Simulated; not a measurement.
Reaction (redistribution): `O[Si]F` + `COB(Br)C(C)C` → `CC(C)[Si]O` + `COB(F)Br`

Calculated with an electronic-structure code (gas phase, PBE0-D4/def2-TZVP geometries, no zero-point term in ΔE). CCSD(T)/CBS adds triple-zeta CCSD(T) − MP2 to the extrapolated MP2 energy (def2 sets, frozen cores). This one scheme is used for every species. Functionals use def2-TZVPP. For Br outer-core shells are correlated without core-valence functions, which leaves a few kJ/mol of doubt a bond. Scalar relativity is left out up to krypton. Each species was taken in one conformer, which may not be the lowest.

```
         level  ΔE (kJ/mol)  difference from CCSD(T)/CBS
        PBE-D4         63.1                        -11.4
       BLYP-D4         68.3                         -6.2
       PBE0-D4         64.3                        -10.2
        B2PLYP         70.7                         -3.8
           PBE         61.1                        -13.4
          PBE0         62.2                        -12.3
     CAM-B3LYP         70.0                         -4.5
 HF/def2-QZVPP         68.4                         -6.1
 MP2/CBS(def2)         79.3                          4.8
CCSD/CBS(def2)         74.5                          0.0
   CCSD(T)/CBS         74.5                            0
```

Largest T1 diagnostic among the species: 0.015.

From BLYP to BHLYP (50 % exact exchange), in def2-TZVPP and without D4, ΔE moves by +3.1 kJ/mol. In def2-TZVPP, CCSD(T) changes the Hartree–Fock value by +4.6 kJ/mol (the triples alone add −0.1 kJ/mol) and MP2 changes it by +9.5 kJ/mol.

CCSD(T)/CBS has its own doubt, a few kJ/mol and more with outer-core shells, so smaller differences from it don't rank the levels.

Wall times of runs on species here (4 to 17 atoms): BLYP-D4/def2-TZVPP single point (4 runs), 0.7 to 14 s each on 2 to 4 threads, plus one NVIDIA H100 GPU for one of the runs; PBE0-D4/def2-TZVP vibrational analysis (3 runs), 25 s to 2.5 min each on 2 to 4 threads. They ran on Arm Neoverse V1 or Arm Neoverse V2 (where recorded). Some hosts and some GPUs were shared, so the times are rough. The program was a development build.
